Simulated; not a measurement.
The numbers below are computed, except where a source is named.
Problem. Coulomb parameter of the 4f shell of the dysprosium ion Dy3+ in the model configuration [Xe] 4f8 6s1, as a second difference U = [E(n + 0.25) + E(n - 0.25) - 2 E(n)] / (0.25)^2 with all orbitals relaxed. "Bare": the charge of the atom changes with n. "Screened": the 6s shell takes up the change at fixed total charge, which measures U(4f,4f) + U(6s,6s) - 2 U(4f,6s). Code: a radial shooting solver on a logarithmic mesh with Libxc functionals. Model: scalar-relativistic Kohn-Sham, PBE, spin-unpolarised, spherical densities, finite nucleus; Fermi nuclear charge, rms radius 5.2218 fm. Estimate both.

Solution. U(bare) = 20.576 eV, U(screened by 6s) = 8.820 eV, against the Slater integral F0(4f,4f) = 32.947 eV with frozen orbitals.

Timing: 5 timed runs behind this took 0.19 s of wall time each, on one thread (processor not recorded).
